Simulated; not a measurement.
Gas-phase electronic energies from the program, PBE0-D4/def2-TZVP geometries. CCSD(T)/CBS is the MP2 limit (def2-TZVPP, def2-QZVPP) plus CCSD(T) − MP2 in def2-TZVPP, frozen cores. Functionals use def2-TZVPP. B3LYP here is the variant with VWN-RPA as its local correlation; programs differ in this. HSE06 is defined as in plane-wave codes. For Br outer-core shells are correlated without core-valence functions, which leaves a few kJ/mol of doubt a bond. Scalar relativity is left out up to krypton. Each species was taken in one conformer, which may not be the lowest.

`C[O][Al]([SH])[Br]` → `O[CH2][Al]([SH])[Br]`  (isomerisation)

| level | ΔE (kJ/mol) | difference from CCSD(T)/CBS |
| --- | --- | --- |
| LDA (SPW92) | 142.4 | -10.7 |
| PBE-D4 | 140.6 | -12.5 |
| revPBE-D4 | 139.9 | -13.2 |
| BLYP-D4 | 151.5 | -1.6 |
| B97M-V | 156.4 | 3.3 |
| PBE0-D4 | 145.2 | -7.9 |
| B3LYP-D4 | 154.9 | 1.8 |
| r2SCANh-D4 | 155.1 | 2.0 |
| r2SCAN0-D4 | 155.7 | 2.6 |
| HSE06-D4 | 144.8 | -8.3 |
| BHLYP-D4 | 161.4 | 8.3 |
| ωB97X-V | 152.9 | -0.2 |
| ωB97M-V | 150.6 | -2.5 |
| PBE-QIDH | 153.5 | 0.4 |
| PBE | 140.9 | -12.2 |
| revPBE | 139.8 | -13.3 |
| BLYP | 151.7 | -1.4 |
| r2SCAN | 154.9 | 1.8 |
| B3LYP | 155.2 | 2.1 |
| r2SCANh | 155.2 | 2.1 |
| r2SCAN0 | 155.7 | 2.6 |
| HSE06 | 145.0 | -8.1 |
| BHLYP | 161.9 | 8.8 |
| CAM-B3LYP | 158.8 | 5.7 |
| LC-ωPBE | 151.3 | -1.8 |
| RPA@PBE/def2-TZVPP | 153.1 | 0.0 |
| HF/def2-SVP | 169.9 | 16.8 |
| MP2/def2-SVP | 166.1 | 13.0 |
| CCSD/def2-SVP | 163.3 | 10.2 |
| CCSD(T)/def2-SVP | 162.1 | 9.0 |
| HF/def2-TZVPP | 169.2 | 16.1 |
| MP2/def2-TZVPP | 159.1 | 6.0 |
| SCS-MP2/def2-TZVPP | 161.0 | 7.9 |
| CCSD(T)/def2-TZVPP | 155.4 | 2.3 |
| HF/def2-QZVPP | 170.0 | 16.9 |
| MP2/def2-QZVPP | 158.0 | 4.9 |
| SCS-MP2/def2-QZVPP | 160.0 | 6.9 |
| HF/CBS(def2) | 170.1 | 17.0 |
| MP2/CBS(def2) | 156.8 | 3.7 |
| CCSD/CBS(def2) | 155.0 | 1.9 |
| CCSD(T)/CBS | 153.1 | 0 |

**Question.** What do rigid-rotor, harmonic-oscillator terms from PBE0-D4/def2-TZVP frequencies (298.15 K, 1 bar) make of the CCSD(T)/CBS value? (An estimate is asked.)

**Answer.** Computed: ΔZPE = -3.1 kJ/mol, ΔH = +150.1 kJ/mol, ΔS = 6 J/(mol·K), ΔG = +148.3 kJ/mol. Modes under 50 cm⁻¹ make the entropy rough.

Largest T1 diagnostic among the species: 0.010.

From PBE to PBE0 (25 % exact exchange), in def2-TZVPP and without D4, ΔE moves by +4.6 kJ/mol. At CCSD(T), def2-SVP lies +9.0 kJ/mol from the extrapolated value and def2-TZVPP +2.3 kJ/mol. In def2-TZVPP, CCSD(T) changes the Hartree–Fock value by −13.8 kJ/mol (the triples alone add −1.9 kJ/mol) and MP2 changes it by −10.1 kJ/mol.

CCSD(T)/CBS has its own doubt, a few kJ/mol and more with outer-core shells, so smaller differences from it don't rank the levels.

Wall times of runs on species here (9 atoms): revPBE-D4/def2-TZVPP single point (2 runs), 1.6 to 1.9 s each; LC-wPBE/def2-TZVPP single point, 2.4 s; B3LYP-D4/def2-TZVPP single point (2 runs), 4.2 to 4.9 s each; CCSD(T)/def2-SVP single point (2 runs), 5 to 6.5 s each; MP2/def2-QZVPP single point (2 runs), 18 to 19 s each; PBE0-D4/def2-TZVP vibrational analysis (2 runs), 2 to 2.3 min each. They ran on 4 threads (processor not recorded). The program was a development build.
